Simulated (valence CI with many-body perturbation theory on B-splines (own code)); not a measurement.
**No XXI: calculated level list**

Level of theory: valence CI with perturbative core correlation (CI+MBPT): four valence electrons over a frozen Dirac-Fock core [Xe] 4f14 5d10, a basis of 7 s, 7 p, 7 d, 7 f, 4 g, 2 h functions for each j, with the one-electron correlation potential Σ1 (screened to all orders), the two-electron term Σ2, the three-electron term Σ3, Breit, model QED; selected single and double excitations, second order for the rest, scaled by the run's own slope (own B-spline code, finite nucleus).

No measured spectrum was set against this ion. As an estimate, terms of the open shell hold to a few per cent of their energy, and close levels can change places; configurations with another count of f electrons can be misplaced by thousands of cm⁻¹.

Levels 136 to 180 of 212, with energies above the lowest level, (5f5/2^2 6s^2) J=4. "Leading %" is the weight of the configuration and term that name the level; weights of strongly mixed levels are sums over their largest components and can fall short. In the jj column 3d3/2^4 stands for four electrons in 3d with j = 3/2.

```csv
No.,Configuration,Term,J,E (cm⁻¹),Leading %,Leading jj,Second component
136,5f2.6s.6p,3H°,6,334840,46,5f5/2 5f7/2 6s 6p1/2 (58 %),26 % 5f2.6s.6p 3I°
137,5f2.6s.6p,3P°,0,336870,49,5f5/2 5f7/2 6s 6p1/2 (93 %),33 % 5f2.6s.6p 1S°
138,5f2.6s.6p,5D°,2,337780,36,5f5/2 5f7/2 6s 6p1/2 (84 %),16 % 5f2.6s.6p 3P°
139,5f4,5I,6,343750,61,5f5/2^3 5f7/2 (67 %),26 % 5f4 3K
140,5f4,3G,4,343990,25,5f5/2^3 5f7/2 (78 %),23 % 5f4 5I
141,5f4,5F,1,344720,68,5f5/2^3 5f7/2 (94 %),27 % 5f4 3D
142,5f2.6s.6p,3G°,5,345420,33,5f7/2^2 6s 6p1/2 (95 %),21 % 5f2.6s.6p 3H°
143,5f2.6s.6p,3P°,2,346480,30,5f7/2^2 6s 6p1/2 (87 %),16 % 5f2.6s.6p 3D°
144,5f2.6s.6p,3D°,1,347000,53,5f5/2 5f7/2 6s 6p1/2 (86 %),17 % 5f2.6s.6p 1P°
145,5f2.6s.6p,3I°,7,348030,36,5f7/2^2 6s 6p1/2 (69 %),26 % 5f2.6s.6p 3K°
146,5f4,3K,7,349330,37,5f5/2^3 5f7/2 (79 %),28 % 5f4 5I
147,5f4,5F,3,349630,44,5f5/2^3 5f7/2 (93 %),30 % 5f4 3G
148,5f2.6s.6p,3H°,5,349970,27,5f7/2^2 6s 6p1/2 (81 %),23 % 5f2.6s.6p 3I°
149,5f2.6s.6p,3D°,3,350280,36,5f7/2^2 6s 6p1/2 (93 %),18 % 5f2.6s.6p 3F°
150,5f4,5G,2,350760,45,5f5/2^3 5f7/2 (93 %),18 % 5f4 5F
151,5f2.6s.6p,3G°,4,350930,26,5f7/2^2 6s 6p1/2 (93 %),18 % 5f2.6s.6p 1G°
152,5f4,5G,3,352200,50,5f5/2^3 5f7/2 (96 %),20 % 5f4 3F
153,5f4,3K,8,352840,28,5f5/2^3 5f7/2 (88 %),23 % 5f4 3M
154,5f2.6s.6p,1I°,6,354260,26,5f7/2^2 6s 6p1/2 (79 %),23 % 5f2.6s.6p 3K°
155,5f4,5S,2,355590,36,5f5/2^3 5f7/2 (83 %),30 % 5f4 3P
156,5f4,3P,0,360460,49,5f5/2^4 (86 %),44 % 5f4 5D
157,5f4,3G,5,360710,30,5f5/2^3 5f7/2 (76 %),16 % 5f4 5F
158,5f2.6s.6p,3D°,3,364110,28,5f7/2^2 6s 6p1/2 (96 %),25 % 5f2.6s.6p 3F°
159,5f4,3K,6,364480,55,5f5/2^2 5f7/2^2 (76 %),33 % 5f4 5I
160,5f4,5F,4,366280,44,5f5/2^3 5f7/2 (53 %),16 % 5f4 3F
161,5f2.6s.6p,3D°,2,368870,30,5f7/2^2 6s 6p1/2 (84 %),19 % 5f2.6s.6p 1D°
162,5f4,5I,7,369310,50,5f5/2^2 5f7/2^2 (68 %),44 % 5f4 3L
163,5f2.6s.6p,3P°,1,371560,36,5f7/2^2 6s 6p1/2 (85 %),22 % 5f2.6s.6p 3S°
164,5f4,5I,8,373300,41,5f5/2^2 5f7/2^2 (74 %),39 % 5f4 3M
165,5f4,5G,4,375810,46,5f5/2^2 5f7/2^2 (86 %),26 % 5f4 3H
166,5f4,5D,1,376960,74,5f5/2^3 5f7/2 (90 %),24 % 5f4 3P
167,5f4,3F,4,377010,26,5f5/2^3 5f7/2 (65 %),18 % 5f4 3H
168,5f4,5F,2,377070,42,5f5/2^2 5f7/2^2 (88 %),26 % 5f4 1D
169,5f4,3G,3,378130,47,5f5/2^2 5f7/2^2 (94 %),24 % 5f4 5G
170,5f4,5G,5,379190,37,5f5/2^2 5f7/2^2 (58 %),18 % 5f4 3G
171,5f4,3I,5,380160,38,5f5/2^2 5f7/2^2 (68 %),29 % 5f4 5F
172,5f4,3F,2,380570,30,5f5/2^2 5f7/2^2 (77 %),26 % 5f4 5S
173,5f4,3P,1,381590,62,5f5/2^2 5f7/2^2 (92 %),20 % 5f4 5F
174,5f4,5D,3,382540,30,5f5/2^2 5f7/2^2 (64 %),24 % 5f4 3F
175,5f4,5G,6,383040,35,5f5/2^3 5f7/2 (57 %),35 % 5f4 3H
176,5f2.6s.6p,3P°,0,385540,87,5f7/2^2 6s 6p1/2 (91 %),8 % 5f2.6s.6p 5D°
177,5f4,3M,9,385670,69,5f5/2^2 5f7/2^2 (99 %),31 % 5f4 3L
178,5f4,3L,8,385900,65,5f5/2^2 5f7/2^2 (94 %),30 % 5f4 1L
179,5f4,3F,4,386280,50,5f5/2^2 5f7/2^2 (84 %),14 % 5f4 1G
180,5f4,3H,5,387140,51,5f5/2^2 5f7/2^2 (73 %),24 % 5f4 5G
```

Where two levels of one J and parity lie close, their mixing, g and order are uncertain.

The run behind this took 5.4 min (wall time) on one thread of Intel Xeon at 2.3 GHz. The host was shared, so the time is rough.
